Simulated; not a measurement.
Program: an electronic-structure code.

Input file:

```yaml
accuracy: low
crystal:
  lattice:
    - [5.727565, 0.0, 0.0]
    - [0.0, 8.591347, 0.0]
    - [0.0, 0.0, 18.075]
  atoms:
    - { symbol: Al, position: [0.25, 0.1666667, 0.055325] }
    - { symbol: Al, position: [0.75, 0.1666667, 0.055325] }
    - { symbol: Al, position: [0.25, 0.5, 0.055325] }
    - { symbol: Al, position: [0.75, 0.5, 0.055325] }
    - { symbol: Al, position: [0.25, 0.8333333, 0.055325] }
    - { symbol: Al, position: [0.75, 0.8333333, 0.055325] }
    - { symbol: Al, position: [0.02217304, 0.01190989, 0.17288884] }
    - { symbol: Al, position: [0.50356795, -0.01010526, 0.16797951] }
    - { symbol: Al, position: [0.02113696, 0.33159209, 0.16936528] }
    - { symbol: Al, position: [0.47643072, 0.334958, 0.15432262] }
    - { symbol: Al, position: [-0.00799371, 0.65873549, 0.16756556] }
    - { symbol: Al, position: [0.47742754, 0.6634457, 0.15590386] }
    - { symbol: Al, position: [0.32570411, 0.14527121, 0.27797154] }
    - { symbol: Al, position: [0.80296145, 0.16293905, 0.27890155] }
    - { symbol: Al, position: [0.31015689, 0.49865917, 0.27523929] }
    - { symbol: Al, position: [0.84755852, 0.49493682, 0.2957547] }
    - { symbol: Al, position: [0.28547552, 0.83814106, 0.27557597] }
    - { symbol: Al, position: [0.81013301, 0.80684851, 0.27177229] }
    - { symbol: Al, position: [0.01126532, -0.03485143, 0.38987652] }
    - { symbol: Al, position: [0.49969454, -0.00086995, 0.39274733] }
    - { symbol: Al, position: [0.08380706, 0.28877416, 0.39994119] }
    - { symbol: Al, position: [0.55103005, 0.30318927, 0.39868503] }
    - { symbol: Al, position: [0.11598959, 0.64521903, 0.38501771] }
    - { symbol: Al, position: [0.57533645, 0.67519749, 0.38341289] }
    - { symbol: Pd, position: [0.80182397, 0.48990875, 0.45433425] }
basis:
  ecutwfc: 420.0
kpoints:
  mp_grid: { grid: [2, 1, 1] }
hamiltonian:
  xc: pbe
  dispersion: d3bj
scf:
  occupations: { method: fermi_dirac, width: 0.1 }
  lower_state_search: "off"
  max_iter: 50
md:
  timestep: 2
  n_steps: 25
  ensemble: nvt_langevin
  temperature: 1050.0
  initial_velocities: maxwell_boltzmann
  seed: 301109
  friction: 0.005
  constraints: [{ sites: [0, 1, 2, 3, 4, 5] }]
  temperature_schedule: [{ n_steps: 500, end_temperature: 100.0 }]
```

Run as:

```bash
$ dft run input.yaml --threads 1 --pin off --max-ram 3072MiB --backend cpu --events-out ev --progress --plain --runs-dir out
```

Problem. What happens when this is run?

Solution. The input was rejected before any iteration.

```
Error: invalid value for `md.temperature_schedule`: takes 500 steps (the sum of its n_steps), more than the run's md.n_steps: 25 — raise that, or shorten the schedule
```

Cost: the PBE-D3(BJ) dynamics run behind this (25 atoms in its input) lasted 0.06 s of wall time on one thread of Intel Xeon Platinum 8488C (Sapphire Rapids), with a peak memory of 0.12 GiB. The host was shared with other jobs. The program was a development build.
